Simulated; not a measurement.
Results of a calculation; reference values are marked as such.
Excited configurations of No2+: one electron is placed in a higher orbital outside [Rn] 5f13. The ground configuration is [Rn] 5f14. Code: a radial shooting solver on a logarithmic mesh with Libxc functionals. Model: Dirac Kohn-Sham, PBE, spin-unpolarised, spherical densities, finite nucleus; open shells fill j = l - 1/2 first; Fermi nuclear charge, rms radius 5.9 fm (estimated from 0.836 A^(1/3) + 0.57 fm). Excitation = E - E(ground); binding = E(ion) - E, where the ion is the core of charge +3; n* = 3/sqrt(2 binding) in atomic units, and the quantum defect is n - n*.

| outer orbital | excitation (eV) | binding (eV) | n* | eigenvalue (eV) |
|---|---|---|---|---|
| 6d3/2 | 7.722 | 19.570 | 2.501 | -15.000 |
| 6f5/2 | 19.420 | 7.872 | 3.944 | -6.241 |
| 7s1/2 | 5.741 | 21.550 | 2.384 | -17.983 |
| 7p1/2 | 10.631 | 16.660 | 2.711 | -13.709 |
| 7d3/2 | 17.836 | 9.456 | 3.599 | -7.872 |
| 7f5/2 | 22.036 | 5.256 | 4.827 | -4.352 |

The Delta-SCF ionisation energy is 27.292 eV (NIST Atomic Spectra Database: 25.8 eV, semi-empirical). Self-interaction in the functional shifts the binding energies and quantum defects, so they are the method's values and not measured ones. Spin polarisation and multiplet splitting are left out, so open shells lie too high by an amount that depends on their filling.

Beside tabulated values, note that spin-unpolarised runs miss the spin-polarisation part of the exchange energy of open shells.

Cost: 8 timed runs behind this took 0.18 to 0.22 s of wall time each (median 0.2 s), on one thread (processor not recorded).
